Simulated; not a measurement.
**Match the barriers**

Saddle point of C$_{2}$H$_{7}$InO, closed shell (CH₃InO ([CH3][O][In]) + CH₄ → CH₃In ([CH3][In]) + CH₄O ([CH3][OH]); bonds formed: In1–C5, O2–H4; bonds broken: In1–O2, H4–C5), PBE0-D4/def2-TZVP structure:

In1  (-1.135, -1.881, 0.209)
O2  (0.035, -0.325, -1.008)
C3  (1.421, -0.168, -1.139)
H4  (-0.449, 0.155, -0.051)
C5  (-1.218, 0.456, 1.159)
H6  (1.911, -0.007, -0.168)
H7  (1.654, 0.691, -1.778)
H8  (1.869, -1.057, -1.597)
H9  (-0.858, 1.491, 1.068)
H10  (-2.312, 0.521, 1.146)
H11  (-0.917, 0.123, 2.160)
(Å)

Program: an electronic-structure code. Basis: def2-TZVPP, with def2-QZVPP for the basis limit. Cores are frozen in the correlated methods. Filled d shells of the heavier atoms are correlated. Core potentials replace the inner electrons of the atoms past krypton. The def2 sets are not built for correlating such inner shells, so the correlated values are less sure here. Extrapolation: Hartree–Fock as exp(−7.88 √X), correlation as X^−2.97. Four methods, as single points on the PBE0-D4 structures, gave these electronic barriers from the start structure: 1.387, 1.457, 1.521, 2.110 eV.

Task: The methods were, in alphabetical order, BLYP-D4, HF, MP2, r2SCAN-D4. Which gave which? (Judge from chemistry; the calculation decides.)

Result: Computed: r2SCAN-D4 1.387; MP2 1.457; BLYP-D4 1.521; HF 2.110 eV. For comparison, CCSD(T) at an estimated basis limit (MP2 extrapolated from triple and quadruple zeta, plus CCSD(T) − MP2 in triple zeta) gives 1.531 eV.

No T1 diagnostic of these runs exceeds 0.017.

Labels in which every atom is bracketed show which atoms are joined, not bond orders.

For scale, one of the runs: CCSD(T)/def2-TZVPP, 241 basis functions, launched by `dft run in.yaml --threads 8 --pin off --events-out ev --progress --plain --max-ram 19148MiB`. The run took 100 s on 8 CPU threads of an Arm Neoverse V1 (shared host), with 5.2 GiB of host memory at its peak.
